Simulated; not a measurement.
Reactions of C2H8ClNOSi, SMILES `CO[Si](C)(N)Cl`.

Program: an electronic-structure code. Geometries: PBE0-D4/def2-TZVP. ΔE: electronic, gas phase. CCSD(T)/CBS is the MP2 limit (def2-TZVPP, def2-QZVPP) plus CCSD(T) − MP2 in def2-TZVPP, frozen cores. This one scheme is used for every species. Functionals use def2-TZVPP. B3LYP here is the variant with VWN-RPA as its local correlation; programs differ in this. One conformer a species, not always the lowest.

| reaction | CCSD(T)/CBS(def2) (kcal/mol) |
| --- | --- |
| `CO[Si](C)(N)Cl` + H–F → `CO[Si](N)(F)Cl` + CH₄ | ? |
| `CO[Si](C)(N)Cl` + `CC(N)N` → `CO[SiH](C)Cl` + `NCC(N)N` | ? |
| `CO[Si](C)(N)Cl` + H₂ → `CO[SiH](C)Cl` + NH₃ | 12.3 |
| `CO[Si](C)(N)Cl` + H₂O → `CO[Si](C)(N)O` + HCl | 1.4 |
| `CO[Si](C)(N)Cl` + H₂O → `CO[Si](C)(O)Cl` + NH₃ | -10.7 |
| `CO[Si](C)(N)Cl` + `NC[SiH2]Cl` → `CO[SiH](C)N` + `NC[SiH](Cl)Cl` | 4.8 |
| `CO[Si](C)(N)Cl` → `CCl` + `CO[Si]N` | 76.8 |
| `CO[Si](C)(N)Cl` + `[NH2][Al]([OH])[SiH3]` → `C[O][Al]([NH2])[SiH3]` + `CO[SiH](N)Cl` | 28.2 |
| `CO[Si](C)(N)Cl` → `COC` + `N[Si]Cl` | ? |
| `CO[Si](C)(N)Cl` + `C=C[Si](C)(N)O` → `C=C[Si](N)(Cl)OC` + `C[Si](C)(N)O` | 0.6 |

(1) Fill in the missing values. (An estimate is asked.)

Largest T1 diagnostic: 0.013, for `CO[Si]N`.

## Answers

(1) The calculation gave: `CO[Si](C)(N)Cl` + H–F → `CO[Si](N)(F)Cl` + CH₄: -35.3 kcal/mol; `CO[Si](C)(N)Cl` + `CC(N)N` → `CO[SiH](C)Cl` + `NCC(N)N`: +34.1 kcal/mol; `CO[Si](C)(N)Cl` → `COC` + `N[Si]Cl`: +79.7 kcal/mol.

Wall times of runs on species here (2 to 15 atoms): PBE0-D4/def2-TZVPP single point (26 runs), 0.05 to 16 s each on 2 to 4 threads, plus one NVIDIA H100 GPU for 7 of the runs; PBE0-D4/def2-TZVP vibrational analysis (16 runs), 0.15 s to 3.5 min each on 2 to 4 threads. They ran on various AMD EPYC, Arm Neoverse and Intel Xeon processors (where recorded). Some hosts and some GPUs were shared, so the times are rough. The program was a development build.
